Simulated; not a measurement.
Trend from Sc to Lr: ionisation energy by Delta-SCF between NIST ground configurations, and size. Method: scalar-relativistic Kohn-Sham, LDA (Slater exchange, Perdew-Wang correlation), spin-polarised, spherical densities, finite nucleus; open shells are filled with parallel spins first (spin-orbit coupling, left out, can overturn this in heavy ions); Fermi nuclear charge, rms radius of each element as measured or else 0.836 A^(1/3) + 0.57 fm; computed with a radial shooting solver on a logarithmic mesh with Libxc functionals.

species	configuration	configuration of the ion	IE (eV)	NIST (eV)	kind	-e(HOMO) (eV)	outermost	<r> outermost (bohr)
Sc	[Ar] 3d1 4s2	[Ar] 3d1 4s1	6.649	6.561	exp.	3.693 (3d)	4s	3.74
Lu	[Xe] 4f14 5d1 6s2	[Xe] 4f14 6s2	5.597	5.426	exp.	2.096 (5d)	6s	3.65
Lr	[Rn] 5f14 7s2 7p1	[Rn] 5f14 7s2	4.088	4.96	exp.	2.145 (7p)	7p	5.12

Reference values: NIST Atomic Spectra Database (exp. = measured, semi-emp. = semi-empirical, theory = theoretical value adopted there). Open shells are spherical and high-spin; term and fine-structure splittings are not resolved. Spin-orbit splitting is averaged out at the scalar-relativistic level.

Time and hardware: 6 timed runs behind this took 0.14 to 0.4 s of wall time each (median 0.32 s), on one thread (processor not recorded).
